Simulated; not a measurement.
Reactions of C2H5NOSi, SMILES `C1=NCO[SiH2]1`.

Computed with an electronic-structure code on PBE0-D4/def2-TZVP structures; ΔE is electronic, products minus reactants. CBS: MP2 limit from def2 TZ/QZ plus the TZ coupled-cluster correction, frozen cores. This one scheme is used for every species, atoms too. DFT in def2-TZVPP. Open shells (•) are unrestricted, without spin–orbit coupling. Spin–orbit coupling would lower the free atoms: a little for C, O, Si. One conformer a species, not always the lowest.

```csv
reaction,MP2/CBS(def2) (kJ/mol),B2PLYP (kJ/mol),ωB97M-V (kJ/mol),ωB97X-V (kJ/mol),CCSD(T)/CBS(def2) (kJ/mol)
`C1=NCO[SiH2]1` → `OC1N=C1[SiH3]`,234,234,234,232,237
`C1=NCO[SiH2]1` → 2 C• + 5 H• + N• + O• + Si•,4030,3907,3964,3970,3946
`C1=NCO[SiH2]1` → `O[SiH2]C1=NC1`,77,87,90,92,87
`C1=NCO[SiH2]1` → `CO[SiH2]C#N`,-52,-53,-38,-31,-44
```

Largest T1 diagnostic: 0.014, for `C1=NCO[SiH2]1`.

Wall times of runs on species here: PBE0-D4/def2-TZVP vibrational analysis (2 runs), 3.2 min each. They ran on 4 threads of Arm Neoverse N1. Shared hosts; development build.
